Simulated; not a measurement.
Reaction (redistribution): `C[Si@@H](O)O[Si@H](O)Cl` + `[SiH3]Cl` → `O[SiH](Cl)Cl` + `C[SiH](O)O[SiH3]`

Computed with an electronic-structure code on PBE0-D4/def2-TZVP structures; ΔE is electronic, products minus reactants. CCSD(T)/CBS is the MP2 limit (def2-TZVPP, def2-QZVPP) plus CCSD(T) − MP2 in def2-TZVPP, frozen cores. This one scheme is used for every species. Functionals use def2-TZVPP. B3LYP here is the variant with VWN-RPA as its local correlation; programs differ in this. One conformer a species, not always the lowest.

**Question.** Is it downhill or uphill in electronic energy at CCSD(T)/CBS, and by how much? (Estimate.)

**Answer.** The calculation gave: Uphill: ΔE = +0.24 eV.

**Question.** What do these levels give: PBE-D4, r2SCAN-D4, PBE0-D4, B3LYP-D4, ωB97M-V, r2SCAN, PBE0, SCS-MP2/def2-TZVPP, CCSD(T)/def2-TZVPP, MP2/def2-QZVPP, MP2/CBS(def2), CCSD/CBS(def2)? (Estimate.)

**Answer.** Computed: PBE-D4 0.24, r2SCAN-D4 0.26, PBE0-D4 0.25, B3LYP-D4 0.24, ωB97M-V 0.26, r2SCAN 0.24, PBE0 0.22, SCS-MP2/def2-TZVPP 0.22, CCSD(T)/def2-TZVPP 0.25, MP2/def2-QZVPP 0.23, MP2/CBS(def2) 0.23, CCSD/CBS(def2) 0.24 eV.

Largest T1 diagnostic among the species: 0.011.

In def2-TZVPP, CCSD(T) changes the Hartree–Fock value by +0.05 eV (the triples alone add +0.01 eV) and MP2 changes it by +0.03 eV. The D4 term adds +0.05 eV with B3LYP and +0.03 eV with PBE0; it sums over pairs of atoms, weighted by their polarisabilities, and B3LYP, whose exchange is more repulsive, gets the larger term.

Wall times of runs on species here (5 to 14 atoms): PBE-D4/def2-TZVPP single point (4 runs), 1.1 to 12 s each on 2 threads, plus one NVIDIA H100 GPU for 2 of the runs; CCSD(T)/def2-QZVPP single point (2 runs), 24 s to 1.9 min each on 2 threads, plus one NVIDIA H100 GPU for one of the runs. The processor was AMD EPYC 7R13 (where recorded). Some hosts and some GPUs were shared, and the program was a development build.
